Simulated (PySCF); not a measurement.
```xyz
8

Si    -1.2654    -0.2103     0.2578
C      0.0777     0.9386    -0.1680
C      1.3300     0.8387     0.0392
Si     0.9161    -1.1009     0.2552
H     -1.9162     0.1677     1.5310
H     -2.2444    -0.5017    -0.8135
H      2.2423     1.4069     0.1039
H      0.8890    -1.5522    -1.1970
```

Charge 0, multiplicity 1.

Q: Give the Mulliken and meta-Löwdin atomic charges from PBE0-D4/def2-TZVP (PySCF).

A: 
```json
[
 {"atom": "Si1", "Mulliken (e)": "0.16", "meta-Löwdin (e)": "0.42"},
 {"atom": "C2", "Mulliken (e)": "-0.06", "meta-Löwdin (e)": "-0.26"},
 {"atom": "C3", "Mulliken (e)": "-0.22", "meta-Löwdin (e)": "-0.22"},
 {"atom": "Si4", "Mulliken (e)": "-0.04", "meta-Löwdin (e)": "0.11"},
 {"atom": "H5", "Mulliken (e)": "0.01", "meta-Löwdin (e)": "-0.06"},
 {"atom": "H6", "Mulliken (e)": "0.01", "meta-Löwdin (e)": "-0.06"},
 {"atom": "H7", "Mulliken (e)": "0.18", "meta-Löwdin (e)": "0.18"},
 {"atom": "H8", "Mulliken (e)": "-0.03", "meta-Löwdin (e)": "-0.10"}
]
```
